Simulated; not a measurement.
`C[SiH2]BS` + NH₃ → `NBS` + `C[SiH3]`  (cleavage of the B–Si bond)

Program: an electronic-structure code. Geometries: PBE0-D4/def2-TZVP. ΔE: electronic, gas phase. CCSD(T)/CBS adds triple-zeta CCSD(T) − MP2 to the extrapolated MP2 energy (def2 sets, frozen cores). This one scheme is used for every species. DFT in def2-TZVPP. One conformer a species, not always the lowest.

`C[SiH2]BS`:

```xyz
11

C    -0.976   -1.436   -0.392
Si   -0.111   -0.149    0.668
B     0.326    1.518   -0.361
S     1.944    2.211   -0.461
H    -0.343   -1.742   -1.228
H    -1.216   -2.324    0.196
H    -1.907   -1.035   -0.800
H     1.141   -0.728    1.244
H    -0.991    0.218    1.818
H    -0.491    2.144   -0.971
H     2.624    1.323    0.288
```

NH₃:

```xyz
4

N    -0.206   -0.184    0.055
H     0.128    0.270    0.897
H     0.593   -0.631   -0.377
H    -0.515    0.546   -0.574
```

`NBS`:

Z-matrix (Å, degrees):
```
N
B 1 1.391
H 1 1.004 2 121.9
H 1 1.006 2 124.2 3 -180.0
S 2 1.816 1 120.0 3 180.0
H 2 1.194 1 119.9 3 -0.0
H 5 1.339 2 96.3 1 -180.0
```

`C[SiH3]`:

Cartesian coordinates in Å:
```
C -0.017 -0.245 -0.956
Si 0.016 0.219 0.856
H -0.665 -1.108 -1.124
H 0.984 -0.499 -1.310
H -0.392 0.583 -1.562
H -1.351 0.562 1.336
H 0.897 1.397 1.081
H 0.528 -0.910 1.679
```

**Question.** Is it downhill or uphill in electronic energy at CCSD(T)/CBS, and by how much? (Best estimate.)

**Answer.** The program gave: Downhill: ΔE = -28.9 kcal/mol.

**Question.** What do these levels give: revPBE-D4, r2SCANh-D4, RPA@PBE/def2-TZVPP, CCSD/def2-SVP, CCSD(T)/def2-SVP, MP2/CBS(def2)? (Best estimate.)

**Answer.** Computed: revPBE-D4 -27.4, r2SCANh-D4 -29.9, RPA@PBE/def2-TZVPP -28.8, CCSD/def2-SVP -33.7, CCSD(T)/def2-SVP -33.2, MP2/CBS(def2) -30.3 kcal/mol.

Largest T1 diagnostic among the species: 0.014.

From PBE to PBE0 (25 % exact exchange), in def2-TZVPP and without D4, ΔE moves by −1.0 kcal/mol. In def2-TZVPP, CCSD(T) changes the Hartree–Fock value by +4.7 kcal/mol (the triples alone add +0.7 kcal/mol) and MP2 changes it by +3.4 kcal/mol. The D4 term adds +1.1 kcal/mol with B3LYP and +0.7 kcal/mol with PBE0; it sums over pairs of atoms, weighted by their polarisabilities, and B3LYP, whose exchange is more repulsive, gets the larger term.

B3LYP here is the variant with VWN-RPA as its local correlation; programs differ in this.

Wall-clock times of runs on species here (4 to 11 atoms): CCSD(T)/def2-SVP single point (4 runs), 0.35 to 3.4 s each; revPBE-D4/def2-TZVPP single point (4 runs), 0.56 to 2.2 s each; PBE-D4/def2-TZVPP single point (4 runs), 0.75 to 2.6 s each; r2SCANh-D4/def2-TZVPP single point (4 runs), 1.2 to 5 s each; CCSD(T)/def2-TZVPP single point (4 runs), 1.6 s to 4.4 min each; PBE0-D4/def2-TZVP vibrational analysis (4 runs), 7.5 s to 2.3 min each. They ran on 2 to 4 threads of various AMD EPYC and Arm Neoverse processors (where recorded). Some hosts were shared, and the program was a development build.
